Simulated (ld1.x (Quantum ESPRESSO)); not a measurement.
PBE PAW dataset for Eu (Z = 63), scalar-relativistic all-electron reference.

ld1.x (Quantum ESPRESSO) 7.5 input, shortened:

```
&input
   title='Eu', zed=63., rel=1, dft='PBE', iswitch=3,
   config='[Xe] 4f6 5d1.5 6s1.5 6p0'
 /
 &inputp
   pseudotype=3, lpaw=.true., tm=.true., lloc=-2, rcloc=3.55,
   nlcc=.true., new_core_ps=.true.,
   which_augfun='BESSEL', rmatch_augfun=1.80
 /
6
5S  1  0   2.00   0.00  1.95  2.05  0.0
6S  2  0   1.50   0.00  1.95  2.05  0.0
5P  2  1   6.00   0.00  2.20  3.05  0.0
6P  3  1   0.00   0.00  2.20  3.05  0.0
5D  3  2   1.50   0.00  2.95  3.85  0.0
5D  3  2   0.00   1.35  2.95  3.85  0.0
 &test
   configts(1)='5s2 5p6 5d1.5 6s1.5 6p0'
 /
```

All-electron outer shells of the reference configuration (PBE, scalar-relativistic, ld1.x):

```tsv
shell	level (eV)	outermost node (bohr)	outermost maximum (bohr)
4d	-140.79	0.27	0.57
5s	-47.42	0.67	1.21
5p	-25.89	0.72	1.38
4f	-7.57	–	0.59
6s	-3.80	1.64	3.47
5d	-2.19	0.81	2.00
6p	-1.21	1.97	4.74
```

Task: Does the generator finish with these settings?

Result: Yes, a potential is produced and its reference levels are reproduced.

Task: Estimate the cutoffs (Ry, on a coarse ladder) from which the occupation-weighted sum of valence levels, in a spherical-Bessel basis at the reference potential, stays within 10 and 1 mRy of its value at 400 Ry.

Result: 15 Ry and 21 Ry.

Task: Does the potential have ghost states?

Result: No extra level below or beside the all-electron valence levels (s, p, d, f tested).

Task: Is the overlap operator S = 1 + Σ q|β⟩⟨β| positive definite (Bessel basis up to 400 Ry)?

Result: Yes: its lowest eigenvalue is 0.07 (p channel).

Its largest configuration-test error is -32 meV (5s2 5p6 5d1 6s0 6p0). Test run stopped at test 4 of 7 (negative rho).

Run time: the calculation behind this took 3 s (wall time) on one thread (processor not recorded).
